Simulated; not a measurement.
Exchange energies: the exact (Fock) value of the Kohn-Sham orbitals and density-functional approximations, in hartree. Species: Cm+ [Rn] 5f7 7s2; Kr3+ [Ar] 3d10 4s2 4p3; Rn [Rn]; Tb4+ [Xe] 4f7; Sn4+ [Kr] 4d10. All-electron calculation, non-relativistic Kohn-Sham, LDA (Slater exchange, Perdew-Wang correlation), spin-polarised, spherical densities, point nucleus. Program: a radial shooting solver on a logarithmic mesh with Libxc functionals. Every spin shell is full or empty, so the densities are truly spherical. Functionals are evaluated on that one density, not self-consistently.

| functional | Cm+ | Kr3+ | Rn | Tb4+ | Sn4+ |
|---|---|---|---|---|---|
| exact | -462.086 | -92.6819 | -387.267 | -241.301 | -157.700 |
| LDA | -445.93 | -87.560 | -372.89 | -231.17 | -149.96 |
| PBE | -460.58 | -92.329 | -385.82 | -240.59 | -156.95 |
| PBEsol | -454.40 | -90.368 | -380.37 | -236.65 | -154.06 |
| OPTX | -471.82 | -93.547 | -394.76 | -245.34 | -159.63 |
| AM05 | -446.69 | -87.988 | -373.59 | -231.79 | -150.51 |
| G96 | -464.30 | -93.023 | -388.94 | -242.52 | -158.20 |
| EV93 | -459.54 | -92.727 | -385.03 | -240.47 | -157.21 |
| revTPSS | -457.99 | -91.960 | -383.66 | -239.27 | -156.21 |
| MS2 | -458.98 | -92.304 | -384.55 | -239.94 | -156.72 |

Time and hardware: 5 timed runs behind this took 0.19 to 0.37 s of wall time each (median 0.26 s), on one thread (processor not recorded).
